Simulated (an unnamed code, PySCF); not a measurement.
tert-butylarsine (C4H11As), SMILES CC(C)(C)[AsH2].

Coordinates come from a PBE0-D3(BJ)/def2-SVP optimisation.

Vertical ionisation energy (IE) and electron affinity (EA) in eV. Rows of orbital energies are one-electron estimates. Where ΔSCF, EOM or ADC give a negative EA the extra electron is unbound and the value depends on the basis.

| level | IE | EA |
|---|---|---|
| −ε(HOMO), −ε(LUMO), ωB97X/def2-TZVP (PySCF) | 9.23 | -2.18 |
| ΔSCF, PBE0/def2-SVPD (unnamed code), final states of multiplicity 2 and 2 | 8.99 | -1.46 |

What vertical singlet–triplet gap does ΔSCF give with PBE0/def2-SVPD (unnamed code)? (An estimate is asked for; the answer gives what the named calculation found.)

5.10 eV (triplet above singlet where positive).
